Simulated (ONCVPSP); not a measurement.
**Building the ONCV potential for Ac (Z = 89) (LDA (Perdew-Zunger), scalar-relativistic).**

The input file (ONCVPSP 4.0.1):

```
# ATOM AND REFERENCE CONFIGURATION
# atsym  z   nc   nv     iexc    psfile
  Ac 89.00   13    4        3      upf
#
#   n    l    f
    1    0    2.00
    2    0    2.00
    2    1    6.00
    3    0    2.00
    3    1    6.00
    3    2   10.00
    4    0    2.00
    4    1    6.00
    4    2   10.00
    4    3   14.00
    5    0    2.00
    5    1    6.00
    5    2   10.00
    6    0    2.00
    6    1    6.00
    6    2    1.50
    7    0    1.50
#
# PSEUDOPOTENTIAL AND OPTIMIZATION
# lmax
    3
#
#   l,   rc,      ep,       ncon, nbas, qcut
    0    2.05    0.00    3    6    5.40
    1    3.00    0.00    5    9    5.60
    2    3.05    0.00    4    7    3.30
    3    2.35    0.47    3    7    5.40
#
# LOCAL POTENTIAL
# lloc, lpopt,  rc(5),   dvloc0
    4    4    1.95    6.00
#
# VANDERBILT-KLEINMAN-BYLANDER PROJECTORs
# l, nproj, debl
    0    2    2.70
    1    3    3.90
    2    2    3.40
    3    1    1.40
#
# MODEL CORE CHARGE
# icmod, fcfact, rcfact
    1    0.65    0.00
#
# LOG DERIVATIVE ANALYSIS
# epsh1, epsh2, depsh
   -3.00    5.00    0.02
#
# OUTPUT GRID
# rlmax, drl
    6.00    0.01
#
# TEST CONFIGURATIONS
# ncnf
    4
# nvcnf
#   n    l    f
    4
    6    0    2.00
    6    1    6.00
    6    2    1.00
    7    0    2.00
#
    4
    6    0    2.00
    6    1    6.00
    6    2    1.00
    7    0    1.00
#
    4
    6    0    2.00
    6    1    6.00
    6    2    1.00
    7    0    0.00
#
    5
    6    0    2.00
    6    1    6.00
    6    2    1.00
    7    0    0.00
    7    1    2.00
#
```

Command:

```bash
oncvpsp.x < Ac.dat > Ac.out
```

Resulting log (shortened: citation, most of the input echo, consistency checks and plot data are left out):

```
ONCVPSP  (Optimized Norm-Conservinng Vanderbilt PSeudopotential)
scalar-relativistic version 4.0.1

#   n    l    f        energy (Ha)
    1    0    2.00    -3.9337808E+03
    2    0    2.00    -7.2623776E+02
    2    1    6.00    -6.0980557E+02
    3    0    2.00    -1.8107529E+02
    3    1    6.00    -1.4848887E+02
    3    2   10.00    -1.1880027E+02
    4    0    2.00    -4.4948074E+01
    4    1    6.00    -3.4292973E+01
    4    2   10.00    -2.3099468E+01
    4    3   14.00    -1.1048031E+01
    5    0    2.00    -9.6445780E+00
    5    1    6.00    -6.4191700E+00
    5    2   10.00    -2.9306034E+00
    6    0    2.00    -1.4847228E+00
    6    1    6.00    -7.3009702E-01
    6    2    1.50    -7.9484725E-02
    7    0    1.50    -1.4492547E-01

Reference configufation results
  iterations    20
  all-electron total energy (Ha)   -2.56907920D+04

Begin loop to  construct optimized pseudo wave functions
and semi-local pseudopoentials for all angular momenta

Calculating optimized projector #   1

 for l=   0

    Fraction of norm inside rc  0.823185
    Optimizing pswf for qcut=   5.39 a_B^-1,  ecut=  14.54 Ha
    Residual kinetic energy error=  1.37D-05 Ha
 ERROR pspot:  first pseudo wave function has node,          program will stop
 ERROR pspot: try changing psp parameters for this l
```

The run stopped because the optimised pseudo-wave of the first projector has a node, so the radial equation cannot be inverted for a potential.

The run took about 0.16 s on one core of a shared server CPU.
